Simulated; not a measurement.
Question: These are the eigenvalues of the occupied orbitals of an atom or ion with whole-number occupations (eV). Calculated with a radial shooting solver on a logarithmic mesh with Libxc functionals: scalar-relativistic Kohn-Sham, PBE, spin-polarised, spherical densities, point nucleus.

| orbital | eigenvalue |
|---|---|
| 1s up | -93299.04 |
| 1s down | -93298.99 |
| 2s up | -16845.39 |
| 2s down | -16845.38 |
| 2p up | -14365.61 |
| 2p down | -14365.57 |
| 3s up | -4094.765 |
| 3s down | -4094.736 |
| 3p up | -3389.049 |
| 3p down | -3389.016 |
| 3d up | -2692.555 |
| 3d down | -2692.525 |
| 4s up | -958.8147 |
| 4s down | -958.7654 |
| 4p up | -727.7212 |
| 4p down | -727.6685 |
| 4d up | -467.3598 |
| 4d down | -467.3002 |
| 4f up | -181.5641 |
| 4f down | -181.4962 |
| 5s up | -180.3694 |
| 5s down | -180.2246 |
| 5p up | -114.6457 |
| 5p down | -114.5008 |
| 5d up | -41.7674 |
| 5d down | -41.3805 |
| 6s up | -25.6707 |
| 6s down | -23.8261 |
| 6p up | -13.7719 |

Which element is it, and in what charge state? The configuration may be excited. Open shells, if any, are filled with parallel spins first.

Answer: Z = 84, polonium, charge +1: Po+ in [Hg] 6p3. The list shows which subshells hold electrons but not how many an open one holds; the 1s level, -3428.7 hartree, gives Z - s = 82.8 by -(Z - s)^2/2, which with screening and relativity narrows Z to a few neighbours, and the depths of the outer levels then fix element, charge and occupations together.

The calculation behind this took 0.34 s of wall time on one thread (processor not recorded).
